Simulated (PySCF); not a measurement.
C6H6O2.
Bonds: C1–C2, C2–O3 (double), C2–C4, C4–C5 (aromatic), C5–C6 (aromatic), C6–O7 (aromatic), O7–C8 (aromatic), C4–C8 (aromatic). Hydrogens: H9, H10, H11 on C1; H12 on C5; H13 on C6; H14 on C8.

Level: wB97X-D/pcSseg-2 in PySCF, non-relativistic, on one gas-phase PBE0-D3(BJ)/def2-TZVP geometry that isn't relaxed in the solvent. The solvent is an IEF-PCM continuum (van der Waals radii × 1.2). The model holds no explicit solvent molecules, cavitation or dispersion.

Gas phase at wB97X-D/pcSseg-2: HOMO -8.92 eV, LUMO 0.54 eV, dipole 3.24 D.

Task: What does the continuum do to the energy, the frontier levels and the dipole at wB97X-D/pcSseg-2 in chloroform?

Result: 
```
   solvent      ε  E(solvent) − E(gas) (kcal/mol)  polarisation term (kcal/mol)  distortion of the solute (kcal/mol)  HOMO (eV)  LUMO (eV)  dipole (D)
chloroform  4.711                           -4.93                         -5.60                                 0.67      -8.83       0.52        4.05
```

Polarisation term: ½ Σ q·V over the induced surface charges. Distortion: the rise of the solute's own energy as its density leaves the gas-phase optimum.

Task: Which radius a makes the point-dipole formula ΔE = −[(ε − 1)/(2ε + 1)]·μ²/a³ give the value in chloroform, with the gas-phase dipole?

Result: μ = 1.275 au and |ΔE| = 0.00785 Eh give a = 2.22 Å; the farthest nucleus lies 3.36 Å from the centroid of the nuclei, so such a sphere wouldn't even hold the nuclei. The formula assumes a rigid point dipole at the centre of a sphere.

The values belong to the conformer `[CH3:1][C:2](=[O:3])[c:4]1[cH:5][cH:6][o:7][cH:8]1`: C1–C2–C4–C5 0°.

Note: wB97X-D ran without an empirical dispersion term, which enters the total energy and its gradient alone.

Cost: of two timed runs behind this (wB97X-D/pcSseg-2 NMR shielding; inputs of 14 atoms), the shorter needed 1.7 min of wall time and the longer 1.8 min, on one thread of Arm Neoverse V1. The hosts were shared with other jobs, which can slow a run.
